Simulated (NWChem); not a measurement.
|  | SMILES | formula | geometry optimised at |
|---|---|---|---|
| A | F[SiH3] | SiH3F | PBE-D3(BJ)/def2-SVP |
| B | [SiH3][Ge][Br] | GeSiH3Br, singlet | B3LYP/6-31G* (spherical d) |
| C | C[O][Ge][OH] | CH4GeO2, singlet | PBE0/def2-SVP |
| D | [SiH3]S | SiH4S | PBE0-D3(BJ)/def2-TZVP |

Task: Rank by lowest singlet excitation energy, lowest first, as NWChem gives it at PBE0/6-31G*, TDA. Flexible species stand in one conformer each, which need not be the lowest.

Result: B (1.92 eV), C (5.27 eV), D (6.17 eV), A (8.19 eV)
